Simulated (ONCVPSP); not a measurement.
Cutoff test, Ra, ONCV

* Element: radium (Ra)
* Generator: ONCVPSP 4.0.1
* Type: optimised norm-conserving Vanderbilt (ONCV)
* Functional: PBE
* Relativity: scalar-relativistic
* Frozen core: [Xe] 4f14 5d10
* Valence charge: 10
* Reference configuration: 6s2 6p6 (charge +2)
* Partial waves: 6s: rc 2.65 bohr, ncon 5, nbas 9, qcut 3.6 1/bohr, 3 projectors, debl 1.7 Ha; 6p: rc 2.60 bohr, ncon 4, nbas 8, qcut 6.6 1/bohr, 1 projector; d scattering state at 0.39 Ha: rc 2.55 bohr, ncon 3, nbas 8, qcut 3.8 1/bohr, 1 projector
* Local potential: polynomial inside 2.10 bohr (lpopt 5, dvloc0 3 Ha)
* Core correction: polynomial model core, fcfact 0.2

In the s channel the program set the typed energies aside and used -1.736, 0.050, 1.750 Ha. In the d channel the program set the typed energies aside and used 0.050 Ha.

**Question.** For each optimised wave give the share of its norm inside rc, the residual kinetic energy above qcut (Ha) and the cutoffs (Ha) for errors of 10, 1, 0.1 and 0.01 mHa per electron.

**Answer.**

```
         wave  norm inside rc  residual KE  10 mHa  1 mHa  0.1 mHa  0.01 mHa
           6s           0.951      9.7e-04     4.4    7.0     28.4      33.7
s projector 2           0.108      1.3e-03     4.3    7.1     22.4      38.5
s projector 3           0.129      1.0e-02     6.5   12.7     25.7      42.8
           6p           0.803      7.8e-09     7.7   11.0     13.6      15.8
d projector 1           0.180      5.3e-05     2.6    3.6      6.2      27.4
```

The occupied waves need 11 Ha and 28 Ha for 1 and 0.1 mHa. 4 of 4 tests not solved or not reliable.

The ONCVPSP run behind this needed 4 s on one thread (processor not recorded).
